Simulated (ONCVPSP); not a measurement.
# americium: ONCV pseudisation with PBE, scalar-relativistic reference atom.

ONCVPSP 4.0.1 input, shortened (lines: element, Z, core and valence counts, functional; n l f; lmax; l rc ep ncon nbas qcut; lloc lpopt rc5 dvloc0; l nproj debl; icmod fcfact rcfact), PBE, scalar-relativistic:

```
  Am 95.00   13    5        4      upf
    1    0    2.00
    2    0    2.00
    2    1    6.00
    3    0    2.00
    3    1    6.00
    3    2   10.00
    4    0    2.00
    4    1    6.00
    4    2   10.00
    4    3   14.00
    5    0    2.00
    5    1    6.00
    5    2   10.00
    5    3    7.00
    6    0    2.00
    6    1    6.00
    7    0    1.75
    7    1    0.25
    3
    0    1.90    0.00    3    6    7.30
    1    3.25    0.00    4    8    5.30
    2    2.45    0.28    4    7    4.30
    3    1.05    0.00    4    7   12.00
    3    5    1.05    0.00
    0    2    1.00
    1    2    1.60
    2    2    1.10
    3    0    1.20
    0    0.00    0.00
```

All-electron outer shells of the reference configuration (PBE, scalar-relativistic, ld1.x):

```tsv
shell	level (eV)	outermost node (bohr)	outermost maximum (bohr)
5d	-111.58	0.41	0.75
6s	-51.26	0.73	1.26
6p	-23.29	0.83	1.52
7s	-4.15	1.66	3.39
5f	-2.95	0.41	0.96
7p	-1.15	2.14	5.12
```

Is a potential produced?

No. ONCVPSP 4.0.1 stopped with "ERROR pspot: first pseudo wave function has node, program will stop": the optimised pseudo-wave of the first projector has a node, so the radial equation cannot be inverted for a potential. It happened in the s channel.

Time and hardware: the ONCVPSP run behind this lasted 0.43 s of wall time on one thread (processor not recorded).
